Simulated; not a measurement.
Program: an electronic-structure code.

Input:

```yaml
crystal:
  lattice:
    - [6.87, 0.0, 0.0]
    - [3.435, 5.949595, 0.0]
    - [0.0, 0.0, 14.58843]
  atoms:
    - { symbol: Be, position: [0.0, 0.0, 0.0685475] }
    - { symbol: Be, position: [0.3333333, 0.0, 0.0685475] }
    - { symbol: Be, position: [0.6666667, 0.0, 0.0685475] }
    - { symbol: Be, position: [0.0, 0.3333333, 0.0685475] }
    - { symbol: Be, position: [0.3333333, 0.3333333, 0.0685475] }
    - { symbol: Be, position: [0.6666667, 0.3333333, 0.0685475] }
    - { symbol: Be, position: [0.0, 0.6666667, 0.0685475] }
    - { symbol: Be, position: [0.3333333, 0.6666667, 0.0685475] }
    - { symbol: Be, position: [0.6666667, 0.6666667, 0.0685475] }
    - { symbol: Be, position: [-0.11153039, 0.22309947, 0.19473665] }
    - { symbol: Be, position: [0.21754141, 0.22452326, 0.19514638] }
    - { symbol: Be, position: [0.55786308, 0.22441163, 0.19513112] }
    - { symbol: Be, position: [-0.11130772, 0.55522649, 0.19468778] }
    - { symbol: Be, position: [0.22223266, 0.55562102, 0.19147617] }
    - { symbol: Be, position: [0.55597594, 0.55529817, 0.1946742] }
    - { symbol: Be, position: [-0.11132197, 0.8889117, 0.1914744] }
    - { symbol: Be, position: [0.22241502, 0.88882146, 0.19147199] }
    - { symbol: Be, position: [0.5576851, 0.88467835, 0.19515886] }
    - { symbol: Be, position: [0.0046468, -0.00932578, 0.31635704] }
    - { symbol: Be, position: [0.33369701, 0.00064036, 0.31683426] }
    - { symbol: Be, position: [0.66558277, 0.00064449, 0.31683593] }
    - { symbol: Be, position: [0.00769842, 0.3294509, 0.32292558] }
    - { symbol: Be, position: [0.33370005, 0.33243663, 0.31682272] }
    - { symbol: Be, position: [0.6627404, 0.3293647, 0.32284939] }
    - { symbol: Be, position: [0.00464777, 0.6714678, 0.31640947] }
    - { symbol: Be, position: [0.32379212, 0.6714701, 0.3164316] }
    - { symbol: Be, position: [0.66258762, 0.67484751, 0.32271924] }
    - { symbol: S, position: [0.77711616, 0.44524677, 0.42778032] }
basis:
  ecutwfc: 420.0
kpoints:
  mp_grid: { grid: [4, 4, 1] }
hamiltonian:
  xc: pbe
scf:
  occupations: { method: fermi_dirac, width: 0.1 }
  lower_state_search: "off"
  max_iter: 3
neb:
  images: 3
  f_tol: 0.05
  max_iterations: 8
  order_check: false
  constraints: [{ sites: [0, 1, 2, 3, 4, 5, 6, 7, 8] }]
  final_atoms:
    - { symbol: Be, position: [1.0e-08, 1.0e-08, 0.06854747] }
    - { symbol: Be, position: [0.33333334, 1.0e-08, 0.06854747] }
    - { symbol: Be, position: [0.66666668, 1.0e-08, 0.06854747] }
    - { symbol: Be, position: [2.0e-08, 0.33333332, 0.06854747] }
    - { symbol: Be, position: [0.33333336, 0.33333332, 0.06854747] }
    - { symbol: Be, position: [0.6666667, 0.33333333, 0.06854747] }
    - { symbol: Be, position: [4.0e-08, 0.66666662, 0.06854747] }
    - { symbol: Be, position: [0.33333339, 0.66666663, 0.06854747] }
    - { symbol: Be, position: [0.66666671, 0.66666663, 0.06854747] }
    - { symbol: Be, position: [-0.11221945, 0.2265805, 0.19679849] }
    - { symbol: Be, position: [0.22222224, 0.22222221, 0.18819023] }
    - { symbol: Be, position: [0.55230565, 0.2265805, 0.19679849] }
    - { symbol: Be, position: [-0.11221944, 0.5523056, 0.19679849] }
    - { symbol: Be, position: [0.22658054, 0.5523056, 0.19679849] }
    - { symbol: Be, position: [0.5555556, 0.55555553, 0.18777659] }
    - { symbol: Be, position: [-0.11111108, 0.88888885, 0.19075427] }
    - { symbol: Be, position: [0.22658055, 0.88778051, 0.19679849] }
    - { symbol: Be, position: [0.55230567, 0.88778051, 0.19679849] }
    - { symbol: Be, position: [-0.0018659, -0.0018659, 0.31639193] }
    - { symbol: Be, position: [0.32872521, 0.00921627, 0.3170928] }
    - { symbol: Be, position: [0.67039849, -0.0018659, 0.31639193] }
    - { symbol: Be, position: [0.00921628, 0.32872519, 0.3170928] }
    - { symbol: Be, position: [0.32872523, 0.32872519, 0.3170928] }
    - { symbol: Be, position: [0.67261953, 0.32142768, 0.32261759] }
    - { symbol: Be, position: [-0.00186587, 0.67039843, 0.31639193] }
    - { symbol: Be, position: [0.32142774, 0.67261946, 0.32261759] }
    - { symbol: Be, position: [0.67261954, 0.67261946, 0.32261759] }
    - { symbol: S, position: [0.5555556, 0.55555553, 0.42510026] }
```

Command:

```bash
$ dft run input.yaml --threads 2 --pin off --max-ram 5120MiB --backend cpu --events-out ev --progress --plain --runs-dir out
```

Problem. What does the program answer?

Solution. The run did not converge.

```
[...]
Error: did not converge after 3 iterations: dr2 = 1.83e-3 (threshold 1.00e-7), under the density mixer `msr1`, which `scf.mixing.algorithm: auto` chose by the deck's other keys (type `scf.mixing.algorithm: msr1` to keep it); raise `scf.max_iter`, which need not help a stalled SCF, or adjust the mixing (`scf.mixing`) or, under a smearing, its width (`scf.occupations.width`, in either direction: another width is another result); this run sums exchange and correlation on more points than the dense …
```

The run behind this (28 atoms in its input, 3 SCF iterations) lasted 8.4 s of wall time on 2 threads of AMD EPYC 7B13 (Zen 3), with a peak memory of 0.89 GiB. The host was shared with other jobs. The program was a development build.
